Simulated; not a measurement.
Two isomers of CH6FGeNSi: A = `N=C[SiH2][GeH2][F]`, B = `N[Si]1(F)[CH2][GeH2]1`.

Computed with an electronic-structure code on PBE0-D4/def2-TZVP structures; ΔE is electronic, products minus reactants. CBS: MP2 limit from def2 TZ/QZ plus the TZ coupled-cluster correction, frozen cores. Functionals use def2-TZVPP. B3LYP here is the variant with VWN-RPA as its local correlation; programs differ in this. For Ge outer-core shells are correlated without core-valence functions, which leaves a few kJ/mol of doubt a bond. Scalar relativity is left out up to krypton. Each species was taken in one conformer, which may not be the lowest.

Task: Which isomer does CCSD(T)/CBS put lower? Give the gap. (Best estimate.)

Result: the program gave: B, by 42.6 kcal/mol.

Task: Give E(B) − E(A) in kcal/mol with PBE-D4, B2PLYP, CCSD(T)/def2-SVP, CCSD/def2-TZVPP, B3LYP-D4, r2SCAN-D4, B3LYP. (An estimate is asked.)

Result: the program gave: PBE-D4 -39.5, B2PLYP -39.3, CCSD(T)/def2-SVP -26.4, CCSD/def2-TZVPP -39.6, B3LYP-D4 -37.3, r2SCAN-D4 -43.0, B3LYP -37.0. None reverses the order clearly.

Task: Does the order hold for the free energy at 298.15 K (harmonic terms from PBE0-D4)? (Estimate.)

Result: Computed: Yes: G(B) − G(A) = -39.1 kcal/mol, for one conformer each. Modes under 60 cm⁻¹, often nearly free rotors, make the harmonic entropy too high.

Largest T1 diagnostic: 0.013.

In def2-TZVPP, CCSD(T) changes the Hartree–Fock value by −6.2 kcal/mol (the triples alone add +0.1 kcal/mol) and MP2 changes it by −11.6 kcal/mol. From r2SCAN to r2SCAN0 (25 % exact exchange), in def2-TZVPP and without D4, E(B) − E(A) moves by −2.3 kcal/mol.

Wall-clock times of runs on species here (11 atoms): PBE-D4/def2-TZVPP single point (2 runs), 1.9 to 3.5 s each; r2SCAN-D4/def2-TZVPP single point (2 runs), 3 to 6.5 s each; PBE0-D4/def2-TZVP relaxation (2 runs), 28 to 54 s each; CCSD(T)/def2-TZVPP single point (2 runs), 70 s to 6 min each. They ran on 4 threads of Arm Neoverse V1 or Intel Xeon 6975P-C. The hosts were shared with other jobs. The program was a development build.
